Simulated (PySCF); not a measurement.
Isomers of C7H11N2P, mass 154.066 u with the commonest isotopes. Theory: PBE0/pcSseg-1 in PySCF (dipole) on a GFN2-xTB geometry, gas phase. One conformer each, none proved a minimum here; rigid rotors.

Question: Order these by radius of gyration √(Σ m r²/M), smallest first.
A. `[CH2:1]=[CH:2][c:3]1[n:4][n:5]([CH:6]([CH3:7])[CH3:8])[cH:9][p:10]1` with C1–C2–C3–N4 180°, N4–N5–C6–C7 118°
B. `[CH2:1]=[CH:2][c:3]1[p:4][cH:5][n:6][n:7]1[CH:8]([CH3:9])[CH3:10]` with C1–C2–C3–P4 -3°, N6–N7–C8–C9 95°
C. `c1(N(C)C)cc(C)ncp1`
D. `[cH:1]1[n:2][n:3]([CH:4]2[CH2:5][CH2:6][CH2:7][CH2:8]2)[cH:9][p:10]1` with N2–N3–C4–C5 -65°, N3–C4–C5–C6 100°, C4–C5–C6–C7 39°, C5–C6–C7–C8 -43°, C6–C7–C8–C4 30°
E. `Cc1cncpc1N(C)C`

Answer: E (2.179 Å), B (2.228 Å), C (2.294 Å), D (2.323 Å), A (2.403 Å).

Question: Order these by rotational constant C, largest first.
A. `Cc1cc(N(C)C)pcn1`
B. `[CH2:1]=[CH:2][c:3]1[n:4][n:5]([CH:6]([CH3:7])[CH3:8])[cH:9][p:10]1` with C1–C2–C3–N4 180°, N4–N5–C6–C7 118°
C. `[cH:1]1[n:2][n:3]([CH:4]2[CH2:5][CH2:6][CH2:7][CH2:8]2)[cH:9][p:10]1` with N2–N3–C4–C5 -65°, N3–C4–C5–C6 100°, C4–C5–C6–C7 39°, C5–C6–C7–C8 -43°, C6–C7–C8–C4 30°
D. `[CH2:1]=[CH:2][c:3]1[p:4][cH:5][n:6][n:7]1[CH:8]([CH3:9])[CH3:10]` with C1–C2–C3–P4 -3°, N6–N7–C8–C9 95°
E. `Cc1cncpc1N(C)C`
F. `[CH3:1][CH2:2][c:3]1[n:4][n:5]([CH:6]2[CH2:7][CH2:8]2)[cH:9][p:10]1` with C1–C2–C3–N4 -167°, N4–N5–C6–C7 -35°

Answer: E (714.9 MHz), D (695.9 MHz), C (660.3 MHz), A (626.8 MHz), B (605.3 MHz), F (592.0 MHz).

Question: Order these by dipole moment, largest first.
A. `[cH:1]1[n:2][n:3]([CH:4]2[CH2:5][CH2:6][CH2:7][CH2:8]2)[cH:9][p:10]1` with N2–N3–C4–C5 -65°, N3–C4–C5–C6 100°, C4–C5–C6–C7 39°, C5–C6–C7–C8 -43°, C6–C7–C8–C4 30°
B. `[CH2:1]=[CH:2][c:3]1[n:4][n:5]([CH:6]([CH3:7])[CH3:8])[cH:9][p:10]1` with C1–C2–C3–N4 180°, N4–N5–C6–C7 118°
C. `CC1=CN=CP=C1N(C)C`
D. `[CH3:1][CH2:2][c:3]1[n:4][n:5]([CH:6]2[CH2:7][CH2:8]2)[cH:9][p:10]1` with C1–C2–C3–N4 -167°, N4–N5–C6–C7 -35°
E. `Cc1cc(N(C)C)pcn1`

Answer: E (4.52 D), C (3.80 D), B (3.15 D), A (2.83 D), D (2.44 D).

| SMILES | point group | Ia (u·Å²) | Ib (u·Å²) | Ic (u·Å²) | κ | μa (D) | μb (D) | μc (D) |
| --- | --- | --- | --- | --- | --- | --- | --- | --- |
| Cc1cncpc1N(C)C | C1 | 293.97 | 462.08 | 706.91 | -0.25 | 3.60 | 1.20 | 0.16 |
| c1nn(C2CCCC2)cp1 | C1 | 155.95 | 741.63 | 765.39 | -0.98 | 2.39 | 1.51 | 0.06 |
| C=Cc1nn(C(C)C)cp1 | Cs | 190.37 | 753.49 | 834.97 | -0.94 | 3.14 | 0.14 | 0.02 |
| Cc1cc(N(C)C)pcn1 | near Cs | 271.79 | 543.98 | 806.26 | -0.51 | 3.40 | 2.98 | 0.02 |
| CCc1nn(C2CC2)cp1 | C1 | 202.64 | 698.55 | 853.68 | -0.86 | 2.44 | 0.01 | 0.04 |
| C=Cc1pcnn1C(C)C | C1 | 304.46 | 498.78 | 726.25 | -0.34 | 1.73 | 2.32 | 0.17 |

Cost: 6 timed runs behind this (PBE0/pcSseg-1 NMR shielding; inputs of 21 atoms) took 45 s to 3.4 min of wall time each (median 2.5 min), on one thread of Arm Neoverse V2 (where recorded). Some hosts were shared with other jobs, which can slow a run.
